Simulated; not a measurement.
Values are calculated unless marked as measured or tabulated.
All-electron atom: No+ in [Rn] 5f14 7s1. Code: a radial shooting solver on a logarithmic mesh with Libxc functionals. Model: Dirac Kohn-Sham, BLYP, spin-unpolarised, spherical densities, finite nucleus; Fermi nuclear charge, rms radius 5.9 fm (estimated from 0.836 A^(1/3) + 0.57 fm).

Radial electron density D(r) = 4 pi r^2 rho(r):

| r (bohr) | D(r) (e/bohr) |
|---|---|
| 0.001087 | 45.25 |
| 0.001276 | 54.09 |
| 0.001497 | 64.18 |
| 0.001757 | 75.52 |
| 0.002062 | 88.01 |
| 0.002419 | 101.4 |
| 0.002816 | 114.7 |
| 0.003305 | 128.7 |
| 0.003879 | 142.0 |
| 0.004552 | 153.6 |
| 0.005341 | 162.7 |
| 0.006268 | 168.1 |
| 0.007356 | 169.4 |
| 0.008563 | 166.8 |
| 0.01005 | 160.8 |
| 0.01179 | 153.4 |
| 0.01384 | 147.4 |
| 0.01624 | 146.1 |
| 0.01906 | 151.8 |
| 0.02236 | 164.7 |
| 0.02604 | 180.9 |
| 0.03055 | 196.0 |
| 0.03585 | 202.4 |
| 0.04208 | 196.5 |
| 0.04938 | 181.4 |
| 0.05794 | 167.9 |
| 0.068 | 167.1 |
| 0.07916 | 180.4 |
| 0.0929 | 197.6 |
| 0.109 | 199.4 |
| 0.1279 | 177.8 |
| 0.1501 | 147.3 |
| 0.1762 | 132.5 |
| 0.2067 | 141.0 |
| 0.2407 | 151.9 |
| 0.2824 | 141.6 |
| 0.3315 | 108.0 |
| 0.389 | 73.71 |
| 0.4565 | 57.29 |
| 0.5357 | 55.24 |
| 0.6286 | 53.59 |
| 0.7318 | 46.45 |
| 0.8588 | 36.03 |
| 1.008 | 26.79 |
| 1.183 | 19.64 |
| 1.388 | 13.81 |
| 1.629 | 8.943 |
| 1.911 | 5.237 |
| 2.225 | 2.914 |
| 2.611 | 1.522 |
| 3.064 | 0.8197 |
| 3.596 | 0.4616 |
| 4.22 | 0.2527 |
| 4.952 | 0.1215 |
| 5.811 | 0.04715 |
| 6.765 | 0.01489 |
| 7.939 | 0.003242 |
| 9.316 | 0.0004886 |

D(r) has 5 maxima, at r = 0.00712, 0.0361, 0.102, 0.247, 0.549 bohr, and minima at 0.0155, 0.0633, 0.178, 0.515 bohr, inside which lie 2.13, 10.74, 30.25, 64.26 electrons.

Cost: the calculation behind this took 0.15 s on one thread (processor not recorded).
